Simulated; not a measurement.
Reactions of `C[CH2][GaH][Cl]`.

Calculated with an electronic-structure code (gas phase, PBE0-D4/def2-TZVP geometries, no zero-point term in ΔE). CCSD(T)/CBS adds triple-zeta CCSD(T) − MP2 to the extrapolated MP2 energy (def2 sets, frozen cores). This one scheme is used for every species, atoms too. DFT in def2-TZVPP. No spin–orbit coupling; open shells (•) take unrestricted orbitals. Spin–orbit coupling would lower the free atoms: a little for C, Cl; clearly for Ga. Bonds to Ga, Se are less sure, by a few kJ/mol each and by 10 to 20 or more in all where they break to atoms, as the def2 sets lack core-valence functions. Scalar relativity is left out up to krypton. One conformer a species, not always the lowest.

```csv
reaction,CCSD(T)/CBS(def2) (kJ/mol)
`C[CH2][GaH][Cl]` + `C[SeH]` → `C[Se][GaH][Cl]` + ethane,-124
`C[CH2][GaH][Cl]` + `[OH]`• → `C[CH2][Ga][Cl]`• + H₂O,?
`C[CH2][GaH][Cl]` + `BS` → `B[S][GaH][Cl]` + ethane,-94
`C[CH2][GaH][Cl]` + SiH₄ → `[SiH3][CH2][GaH][Cl]` + CH₄,?
`C[CH2][GaH][Cl]` → 2 C• + Cl• + Ga• + 6 H•,3435
`C[CH2][GaH][Cl]` + NH₃ → `C[CH2][GaH][NH2]` + HCl,80
`C[CH2][GaH][Cl]` + CH₄ → `C[CH2][GaH][CH3]` + HCl,?
`C[CH2][GaH][Cl]` + `C#CO` → `C#COCC` + `[Cl][GaH2]`,58
`C[CH2][GaH][Cl]` → `C[CH2][Ga][Cl]`• + H•,351
`C[CH2][GaH][Cl]` + `CCCCO` → `CCCCOC` + `[CH3][GaH][Cl]`,26
```

**Question.** Fill in the missing values. (An estimate is asked.)

**Answer.** Computed: `C[CH2][GaH][Cl]` + `[OH]`• → `C[CH2][Ga][Cl]`• + H₂O: -178.4 kJ/mol; `C[CH2][GaH][Cl]` + SiH₄ → `[SiH3][CH2][GaH][Cl]` + CH₄: -69.0 kJ/mol; `C[CH2][GaH][Cl]` + CH₄ → `C[CH2][GaH][CH3]` + HCl: +151.4 kJ/mol.

Largest T1 diagnostic: 0.015, for `BS`.

Wall times of runs on species here (2 to 18 atoms): PBE0-D4/def2-TZVPP single point (22 runs), 0.2 to 6.5 s each on 2 to 4 threads, plus one NVIDIA H100 GPU for one of the runs; PBE0-D4/def2-TZVP vibrational analysis (20 runs), 0.8 s to 3.7 min each on 2 to 4 threads, plus one NVIDIA H100 GPU for one of the runs. They ran on various AMD EPYC, Arm Neoverse and Intel Xeon processors (where recorded). Some hosts and some GPUs were shared, and the program was a development build.
